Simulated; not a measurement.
Question: The mean radii <r> (bohr) of the occupied orbitals of an atom or ion are listed with their occupations. Calculated with a radial shooting solver on a logarithmic mesh with Libxc functionals: scalar-relativistic Kohn-Sham, PBEsol, spin-polarised, spherical densities, point nucleus.

| orbital | occ. | <r> |
|---|---|---|
| 1s up | 1 | 0.01528 |
| 1s down | 1 | 0.01528 |
| 2s up | 1 | 0.06429 |
| 2s down | 1 | 0.06429 |
| 2p up | 3 | 0.05884 |
| 2p down | 3 | 0.05884 |
| 3s up | 1 | 0.1659 |
| 3s down | 1 | 0.1659 |
| 3p up | 3 | 0.1685 |
| 3p down | 3 | 0.1685 |
| 3d up | 5 | 0.1528 |
| 3d down | 5 | 0.1528 |
| 4s up | 1 | 0.3633 |
| 4s down | 1 | 0.3633 |
| 4p up | 3 | 0.3885 |
| 4p down | 3 | 0.3885 |
| 4d up | 5 | 0.4065 |
| 4d down | 5 | 0.4065 |
| 4f up | 7 | 0.4177 |
| 4f down | 7 | 0.4177 |
| 5s up | 1 | 0.7880 |
| 5s down | 1 | 0.7880 |
| 5p up | 3 | 0.8945 |
| 5p down | 3 | 0.8938 |
| 5d up | 5 | 1.117 |
| 5d down | 5 | 1.110 |
| 6s up | 1 | 1.851 |
| 6s down | 1 | 1.836 |
| 6p up | 2 | 2.246 |

Name the element and its charge. Open shells, if any, are filled with parallel spins first.

Answer: Z = 85, astatine, charge +3: At3+ in [Hg] 6p2. The 1s radius gives Z: for a bare nucleus <r> = (2 gamma + 1)/(2Z) with gamma = sqrt(1 - (Z/c)^2), 0.01511 bohr for Z = 85, and screening makes it slightly larger (0.01528 here). The occupations add up to 82, and the charge is Z minus that.

The calculation behind this took 0.32 s of wall time on one thread (processor not recorded).
